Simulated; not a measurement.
C11H6MoO3⁺, that is Mo(C6H5CCH)(CO)3 with one electron fewer. Charge 1, multiplicity 2. Geometry PBE-D4/def2-SVP, that of the neutral singlet; atoms count from 1.

Cartesian coordinates in Å:
```
Mo 0.2792 0.7484 0.4970
C -0.7087 -1.1396 -0.5630
C -1.9460 -1.7842 -0.2653
C -2.9976 -2.3677 -0.0322
C -0.6403 -0.0614 -1.5047
C 0.6154 0.5454 -1.8362
C 1.8007 0.1218 -1.1839
C 1.7544 -0.9492 -0.2275
C 0.5158 -1.5503 0.1012
H -3.9302 -2.8680 0.1901
H -1.5648 0.2829 -1.9869
H 0.6472 1.3664 -2.5649
H 2.7576 0.6112 -1.4105
H 2.6730 -1.2748 0.2786
H 0.4671 -2.3508 0.8511
C -0.8284 2.3799 0.4155
O -1.4939 3.3366 0.3373
C 1.6438 1.8467 1.4010
O 2.4754 2.4851 1.9169
C -0.5186 0.4237 2.2740
O -1.0012 0.1980 3.3127
```

In the def2 sets Mo takes a core potential; there is no spin–orbit coupling. Single mean-field runs in def2-TZVP are fitted with def2-universal-jkfit.

Question: Estimate the Mulliken populations from the PBE0/def2-TZVP orbitals of the program.

Answer: 
```
atom  charge (e)  spin (α − β)  d electrons
 Mo1        0.26          0.84         4.65
  C2        0.05          0.08            –
  C3       -0.06         -0.04            –
  C4        0.01          0.12            –
  C5       -0.12         -0.05            –
  C6       -0.11          0.01            –
  C7       -0.07         -0.01            –
  C8       -0.12          0.01            –
  C9       -0.10         -0.01            –
 H10        0.23          0.00            –
 H11        0.19          0.00            –
 H12        0.19          0.00            –
 H13        0.18          0.00            –
 H14        0.19          0.00            –
 H15        0.19          0.00            –
 C16        0.10         -0.03            –
 O17       -0.06          0.04            –
 C18        0.09         -0.03            –
 O19       -0.06          0.04            –
 C20        0.07         -0.07            –
 O21       -0.04          0.11            –
```
Mulliken values depend strongly on the basis.

Question: Where does the spin sit?

Answer: Summed by element: Mo 0.84, C -0.03, H 0.00, O 0.19, of 1 unpaired in all. Largest on single atoms: Mo1 0.84, C4 0.12, O21 0.11.

Question: And the Mayer bond orders between heavy atoms (over 0.3)?

Answer: Mo1–C5 0.41 (2.35 Å); Mo1–C6 0.34 (2.37 Å); Mo1–C7 0.32 (2.35 Å); Mo1–C8 0.38 (2.36 Å); Mo1–C9 0.37 (2.34 Å); Mo1–C16 1.14 (1.97 Å); Mo1–C18 1.13 (1.97 Å); Mo1–C20 1.08 (1.97 Å); C2–C3 1.32 (1.43 Å); C2–C5 1.12 (1.43 Å); C2–C9 1.08 (1.45 Å); C3–C4 2.60 (1.23 Å); C5–C6 1.15 (1.43 Å); C6–C7 1.27 (1.42 Å); C7–C8 1.13 (1.44 Å); C8–C9 1.26 (1.42 Å); C16–O17 2.30 (1.17 Å); C18–O19 2.29 (1.17 Å); C20–O21 2.31 (1.17 Å).
